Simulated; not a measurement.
An input meant for GaH2Et (C₂H₇Ga) (charge 0, singlet).

```yaml
crystal:
  periodic: [false, false, false]
  atoms:
    - {symbol: Ga, position_ang: [1.632718, 3.056312, 1.271320]}
    - {symbol: H, position_ang: [5.104008, 3.061818, 1.227219]}
    - {symbol: H, position_ang: [-0.039372, 6.096075, 1.194700]}
    - {symbol: C, position_ang: [-0.554009, -0.710914, 1.262367]}
    - {symbol: C, position_ang: [-0.936535, -1.950834, -1.847536]}
    - {symbol: H, position_ang: [-2.721704, -0.376513, 2.297052]}
    - {symbol: H, position_ang: [0.645319, -2.305125, 2.644346]}
    - {symbol: H, position_ang: [-2.142651, -4.055881, -1.834811]}
    - {symbol: H, position_ang: [-2.181488, -0.443904, -3.284623]}
    - {symbol: H, position_ang: [1.193714, -2.371012, -2.930054]}
basis:
  gaussian: {orbitals: def2-SVPD, fitting: {mean_field: def2-universal-jkfit}}
hamiltonian: {xc: {name: wB97M-V}}
scf: {omitted_lower_state_checks: [starts]}
output: {forces: true}
```

```sh
$ dft run in.yaml --threads 4 --pin off --events-out ev --progress --plain --max-ram 3916MiB
```

It prints (some lines left out):

```
Functional definition: wB97M-V
542 factors; integrals over basis functions are off by at most 6.3e-1 eV
542 factors; integrals over basis functions are off by at most 1.1e-3 eV
mean field evaluation 1: about -54505.3241 eV, gradient 3.5e1 eV
mean field evaluation 2: about -54427.7522 eV, gradient 1.4e2 eV
mean field evaluation 4: about -54505.3805 eV, gradient 2.5e1 eV
mean field evaluation 8: about -54508.9427 eV, gradient 1.9e1 eV
mean field evaluation 16: about -54513.0335 eV, gradient 1.2e-3 eV
mean field -54513.03349178 eV, -2003.3170305618 hartree, gradient 2.1e-5 eV, S^2 0.000000; 0 other end points of the search recorded, 0 dependent functions left out
reference -54513.03358705 eV, -2003.3170340628 hartree; 25, 25 occupied and 109, 109 virtual orbitals, 542 factors
Total energy: -54513.03358705 eV, -2003.3170340628 hartree
Atom 0 at     1.632718     3.056312     1.271320 Å, force     0.376466     0.648352    -0.071147 eV/Å
Atom 1 at     5.104008     3.061818     1.227219 Å, force    -0.844407    -0.044881    -0.000513 eV/Å
Atom 2 at    -0.039372     6.096075     1.194700 Å, force     0.377223    -0.769410     0.008620 eV/Å
Atom 3 at    -0.554009    -0.710914     1.262367 Å, force    -0.980445    -1.303127     2.254300 eV/Å
Atom 4 at    -0.936535    -1.950834    -1.847536 Å, force    -0.311748    -0.907085    -2.067055 eV/Å
Atom 5 at    -2.721704    -0.376513     2.297052 Å, force     2.433687    -0.464824    -1.048953 eV/Å
Atom 6 at     0.645319    -2.305125     2.644346 Å, force    -1.437106     1.750753    -1.445205 eV/Å
Atom 7 at    -2.142651    -4.055881    -1.834811 Å, force     1.186487     2.071894    -0.012443 eV/Å
Atom 8 at    -2.181488    -0.443904    -3.284623 Å, force     1.154339    -1.380898     1.357285 eV/Å
Atom 9 at     1.193714    -2.371012    -2.930054 Å, force    -1.954495     0.399226     1.025112 eV/Å
Dipole moment:     0.264984     0.567661     0.689243 e Å
Checks for a lower state left out: starts
```

**Question.** What is wrong with this run?

**Answer.** The geometry is stretched to more than twice its size. Self-consistency was reached. The result belongs to that input, not to the species as meant.

The run behind this (10 atoms in its input) took 6.5 s of wall time on 4 threads of Arm Neoverse V2. The host was shared with other jobs. The program was a development build.
